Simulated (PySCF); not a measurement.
**Structure from 2D NMR**

Compound of formula C6H5Cl3Si. Correlations simulated from computed shifts and the bond graph:

HSQC (one-bond C–H):
```tsv
δH	δC
7.89	138.5
7.79	137.9
7.74	133.5
```

COSY cross peaks (H two or three bonds apart, from the bond graph; peaks can be absent where the dihedral angle is near 90°):
```tsv
δH	δH
7.89	7.74
7.79	7.74
```

HMBC (two and three bonds, from the bond graph):
```tsv
δH	δC
7.89	142.0, 138.5, 137.9, 133.5
7.79	138.5, 133.5
7.74	142.0, 138.5, 137.9, 133.5
```

Carbons without hydrogens: δ 142.0.

- GFN2-xTB structure
- shieldings: GIAO PBE0/pcSseg-1
- code: PySCF 2.14.0 with density-fitted response routines
- no solvent model, averaged over atoms made equivalent by symmetry, fast rotation or ring inversion, relativity neglected, a single conformation

Referencing at the same level of theory: ¹H and ¹³C vs TMS.

Exchangeable hydrogens are left out of these lists.

Question: Assemble the structure.

Answer: `Cl[Si](Cl)(Cl)c1ccccc1`.

Atoms are numbered as in `[Cl:1][Si:2]([Cl:3])([Cl:4])[c:5]1[cH:6][cH:7][cH:8][cH:9][cH:10]1` (H(Xn): hydrogen on atom n).

1. δC 142.0 is C5, a substituted aromatic carbon.
2. δC 138.5 is C6/C10, an aromatic CH (δH 7.89).
3. δC 137.9 is C8, an aromatic CH (δH 7.79).
4. δC 133.5 is C7/C9, an aromatic CH (δH 7.74).
5. HMBC from δH 7.89 reaches the proton-free carbon C5.
6. HMBC from δH 7.74 reaches the proton-free carbon C5.
7. COSY links 7.89–7.74, 7.79–7.74.

The shifts were computed for this structure.

Shifts are as computed. Against solution values, carbons near 30 ppm lie about +3 ppm off and those near 130 ppm about +5 ppm. Of 1211 compounds with measured shifts, 218 miss one by over three times the rms of a fit or turn the order of signals round; such compounds aren't used in these exercises.

The PBE0/pcSseg-1 NMR shielding run behind this (15 atoms in its input) took 48 s (wall time) on one thread (processor not recorded).
